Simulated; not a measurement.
The gradient vanishes at this geometry of Ge2H4O2 (point group C1).

```xyz
8

O      1.9426    -0.7586     0.4936
O     -0.3702    -0.1593    -1.3327
Ge    -1.5771    -0.1832     0.1002
Ge     0.6700     0.4376     0.0645
H      2.8144    -0.3279     0.5242
H     -2.0414    -1.6172     0.4525
H     -2.7669     0.7871    -0.1132
H      1.3285     1.8215    -0.1892
```
Charge 0, spin multiplicity 1.

Minimum or saddle, according to PBE/def2-TZVP, restricted as run?

Minimum. Harmonic wavenumbers (cm⁻¹): 96, 142, 194, 297, 365, 392, 557, 590, 613, 670, 685, 720, 830, 915, 2032, 2051, 2076, 3718. Another start of this set ends 30.4 kcal/mol lower at this level (bonds 3 Ge–H, 3 Ge–O, 1 H–O; Cs).
